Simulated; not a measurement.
Reaction (formal exchange of groups at the Si–Si bond): `O[SiH](O)[SiH](F)F` + CH₄ → `C[SiH](O)O` + `F[SiH2]F`

Computed with an electronic-structure code on PBE0-D4/def2-TZVP structures; ΔE is electronic, products minus reactants. CBS: MP2 limit from def2 TZ/QZ plus the TZ coupled-cluster correction, frozen cores. This one scheme is used for every species. DFT in def2-TZVPP. B3LYP here is the variant with VWN-RPA as its local correlation; programs differ in this. One conformer a species, not always the lowest.

`O[SiH](O)[SiH](F)F`:

```xyz
10

O     1.586   -0.819   -0.772
Si    0.217    0.093   -0.709
O    -0.982   -0.655   -1.535
Si   -0.602    0.200    1.491
F     0.557    0.782    2.424
F    -1.816    1.230    1.579
H     2.427   -0.364   -0.836
H     0.530    1.442   -1.267
H    -0.860   -0.834   -2.470
H    -1.057   -1.074    2.096
```

CH₄:

Z-matrix (Å, degrees):
```
C
H 1 1.090
H 1 1.090 2 109.5
H 1 1.090 2 109.5 3 -120.0
H 1 1.090 2 109.5 3 120.0
```

`C[SiH](O)O`:

```xyz
10

C    -0.625   -0.137   -1.196
Si    0.481    0.206    0.250
O    -0.413    1.144    1.266
O     1.016   -1.168    0.982
H    -1.545   -0.634   -0.875
H    -0.908    0.795   -1.692
H    -0.125   -0.777   -1.925
H     1.738    0.895   -0.133
H     0.023    1.477    2.052
H     0.358   -1.802    1.271
```

`F[SiH2]F`:

```xyz
5

F    -1.176   -0.705   -0.733
Si    0.003    0.053    0.009
F     1.078   -1.025    0.452
H     0.636    0.981   -0.946
H    -0.542    0.696    1.219
```

Question: Is it downhill or uphill in electronic energy at CCSD(T)/CBS, and by how much? (Estimate.)

Answer: the program gave: Downhill: ΔE = -32.1 kJ/mol.

Question: What do these levels give: B3LYP-D4, ωB97X-V, MP2/def2-TZVPP, CCSD(T)/def2-TZVPP, MP2/def2-QZVPP, MP2/CBS(def2)? (Best estimate.)

Answer: Computed: B3LYP-D4 -22.2, ωB97X-V -27.3, MP2/def2-TZVPP -40.3, CCSD(T)/def2-TZVPP -34.2, MP2/def2-QZVPP -39.3, MP2/CBS(def2) -38.2 kJ/mol.

Largest T1 diagnostic among the species: 0.012.

From PBE to PBE0 (25 % exact exchange), in def2-TZVPP and without D4, ΔE moves by −6.4 kJ/mol. The D4 term adds +3.6 kJ/mol with B3LYP and +2.2 kJ/mol with PBE0; it sums over pairs of atoms, weighted by their polarisabilities, and B3LYP, whose exchange is more repulsive, gets the larger term.

Wall times of runs on species here (5 to 10 atoms): PBE0-D4/def2-TZVPP single point (4 runs), 0.25 to 4.9 s each on 2 to 4 threads; wB97X-V/def2-TZVPP single point (4 runs), 0.75 to 11 s each on 2 to 4 threads; PBE0-D4/def2-TZVP relaxation (4 runs), 0.85 s to 1.9 min each on 2 to 4 threads, plus one NVIDIA H100 GPU for one of the runs; MP2/def2-QZVPP single point (2 runs), 15 to 31 s each on 2 threads, plus one NVIDIA H100 GPU for one of the runs. They ran on AMD EPYC 7R13 or Arm Neoverse V2 (where recorded). Some hosts and some GPUs were shared, so the times are rough. The program was a development build.
